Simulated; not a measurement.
Two members of one family (Series Mo(CtBu)X3), computed with an electronic-structure code in the gas phase; def2 core potentials for Mo, no spin–orbit coupling. A negative affinity means that the extra electron isn't bound at that geometry and level; within about 0.2 eV of zero the sign isn't settled. Binding counts from free atoms in the multiplicity of their measured ground term, without zero-point energy. Sets without diffuse functions give affinities that are too small. Names give formal oxidation states. A dash marks a value that wasn't run or was left out as unsound. The structures are stationary points that may keep the symmetry of their start. Remarks come from the PBE and PBE0 runs and from stability tests at other levels; not every state was tested. A HOMO above zero means that the electron is unbound at that level and held by the basis, or that self-interaction error raises the level; the energy of removing that electron tells which. HOMO above LUMO (over both spins in singlets and doublets, within one spin in higher multiplets; at PBE or PBE0), or a gap under 0.15 eV within one spin, warns that the state may not be the lowest or that an electron is smeared out.

First: Mo(CtBu)(OH)3 (singlet, charge 0, PBE-D4/def2-SVP geometry).

Cartesian coordinates in Å:
```
Mo 2.1523 -0.3337 -0.4882
C 0.4778 -0.0787 -0.1210
C -0.9494 0.1594 0.2400
C -1.8102 -1.0048 -0.3027
C -1.0605 0.2250 1.7809
C -1.4090 1.4959 -0.3849
H -1.7406 -1.0702 -1.4073
H -2.8765 -0.8524 -0.0343
H -1.4788 -1.9724 0.1217
H -2.1151 0.4003 2.0817
H -0.4403 1.0492 2.1852
H -0.7152 -0.7212 2.2436
H -1.3308 1.4666 -1.4906
H -0.7845 2.3363 -0.0205
H -2.4670 1.7022 -0.1158
O 2.6566 -1.5475 0.9149
H 3.5829 -1.8535 0.8098
O 2.8304 1.4613 -0.3777
H 3.7758 1.5043 -0.6386
O 2.2470 -1.0896 -2.2303
H 1.4549 -1.2767 -2.7657
```

```csv
level,HOMO (eV),LUMO (eV),gap (eV),vertical EA (eV),binding per atom (eV)
PBE-D4/def2-SVP,-5.19,-1.61,3.58,-0.75,4.35
PBE-D4/def2-TZVP,-5.34,-1.79,3.55,–,4.31
r2SCAN-D4/def2-TZVP,-5.55,-1.68,3.87,–,4.18
PBE0-D4/def2-SVP,-6.50,-0.78,5.73,-0.82,4.20
PBE0-D4/def2-TZVP,-6.59,-0.90,5.69,–,4.16
```

Metal–donor distances: 1 × C 1.73 Å, 3 × O 1.90 to 1.92 Å. Remarks: restricted SCF unstable in HF, HOMO above zero (-1 doublet), gap within one spin near zero at PBE or PBE0 (-1 doublet).

Second: Mo(CtBu)(OMe)3 (singlet, charge 0, PBE-D4/def2-SVP geometry).

```csv
atom,x (Å),y (Å),z (Å)
Mo1,0.855,0.453,1.510
C2,0.019,0.009,0.042
C3,-0.693,-0.370,-1.217
C4,-2.215,-0.407,-0.949
C5,-0.379,0.675,-2.312
C6,-0.209,-1.767,-1.673
H7,-2.463,-1.141,-0.156
H8,-2.764,-0.693,-1.871
H9,-2.585,0.585,-0.621
H10,-0.902,0.414,-3.256
H11,0.709,0.718,-2.520
H12,-0.707,1.687,-2.001
H13,-0.424,-2.534,-0.901
H14,0.883,-1.769,-1.859
H15,-0.722,-2.067,-2.611
O16,0.096,2.111,2.009
C17,-0.886,2.976,1.497
H18,-0.438,3.967,1.259
H19,-1.686,3.137,2.253
H20,-1.352,2.568,0.571
O21,2.674,0.567,1.006
C22,3.415,0.397,-0.175
H23,4.210,-0.369,-0.021
H24,3.913,1.352,-0.457
H25,2.771,0.071,-1.022
O26,0.482,-0.953,2.718
C27,-0.248,-2.152,2.688
H28,-1.029,-2.144,3.482
H29,0.425,-3.016,2.881
H30,-0.747,-2.306,1.705
```

Problem. Estimate how these quantities change from the first to the second (second minus first).

Solution. 
```csv
level,Δ HOMO (eV),Δ LUMO (eV),Δ gap (eV),Δ vertical EA (eV),Δ binding per atom (eV)
PBE-D4/def2-SVP,-0.12,0.38,0.50,-0.39,-0.01
PBE-D4/def2-TZVP,-0.06,0.42,0.48,–,-0.02
r2SCAN-D4/def2-TZVP,-0.06,0.42,0.48,–,0.00
PBE0-D4/def2-SVP,-0.09,0.35,0.44,-0.17,0.02
PBE0-D4/def2-TZVP,-0.04,0.38,0.42,–,0.01
```

Metal–donor distances: 1 × C 1.75 Å, 3 × O 1.89 Å. Remarks: restricted SCF unstable in HF, HOMO above zero (-1 doublet), gap within one spin near zero at PBE or PBE0 (-1 doublet).

Wall time of the runs with 21 to 30 atoms in the input: PBE-D4/def2-TZVP single point (4 runs), 12 to 55 s each; r2SCAN-D4/def2-TZVP single point (3 runs), 21 s to 1.9 min each; PBE-D4/def2-SVP relaxation (2 runs), 28 to 44 s each; PBE-D4/def2-SVP single point (6 runs), 6 to 47 s each; PBE0-D4/def2-TZVP single point (4 runs), 25 s to 3.7 min each; PBE0-D4/def2-SVP single point (6 runs), 9 s to 2.3 min each. They ran on 4 threads of Arm Neoverse N1 or Arm Neoverse V2. Launch command of the longest: `dft run in.yaml --threads 4 --pin off --events-out ev --progress --plain --max-ram 4787MiB`. Each time covers all that its run computed. The hosts were shared with other jobs. The program was a development build.
